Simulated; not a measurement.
Values are calculated unless marked as measured or tabulated.
Question: Es3+, configuration [Rn] 5f(5/2: 6, 7/2: 4). Level of theory: Dirac Kohn-Sham, BLYP, spin-unpolarised, spherical densities, finite nucleus; Fermi nuclear charge, rms radius 5.85 fm (estimated from 0.836 A^(1/3) + 0.57 fm) (a radial shooting solver on a logarithmic mesh with Libxc functionals). Some entries of the table are withheld. Estimate them.

orbital  occ.  eigenvalue (eV)  r(max) (bohr)  <r^2> (bohr^2)
1s1/2       2        -138627.1       0.007067       0.0002116
2s1/2       2        -26664.49        0.04325        0.003075
2p1/2       2        -25818.66        0.03013        0.002077
2p3/2       4        -20268.48        0.04002        0.003233
3s1/2       2        -6906.195         0.1226         0.01996
3p1/2       2        -6510.639         0.1129         0.01776
3p3/2       4        -5207.448         0.1323         0.02379
3d3/2       4        -4582.142         0.1011         0.01768
3d5/2       6        -4329.771         0.1062         0.01926
4s1/2       2        -1852.823         0.2719         0.09118
4p1/2       2        -1668.673         0.2670         0.08997
4p3/2       4        -1316.523         0.3039          0.1158
4d3/2       4        -1024.740         0.2906          0.1130
4d5/2       6        -961.8690         0.3008          0.1209
4f5/2       6        -577.3641         0.2515          0.1101
4f7/2       8        -560.0148         0.2559          0.1137
5s1/2       2        -446.0746            (1)          0.3744
5p1/2       2        -370.2991         0.5658          0.3993
5p3/2       4        -279.7772         0.6395          0.5147
5d3/2       4        -168.5651         0.6781          0.6246
5d5/2       6        -155.1144         0.7012          0.6721
6s1/2       2         -86.0986          1.161           1.792
6p1/2       2         -63.2581          1.254             (2)
6p3/2       4         -48.5556          1.461             (3)
5f5/2       6         -34.2353         0.8351             (4)
5f7/2       4         -32.3353         0.8524             (5)

Answer: 
(1) 5s1/2 r(max) (bohr): 0.5544
(2) 6p1/2 <r^2> (bohr^2): 2.205
(3) 6p3/2 <r^2> (bohr^2): 3.051
(4) 5f5/2 <r^2> (bohr^2): 1.417
(5) 5f7/2 <r^2> (bohr^2): 1.509

The run behind this took 0.19 s (wall time) on one thread (processor not recorded).
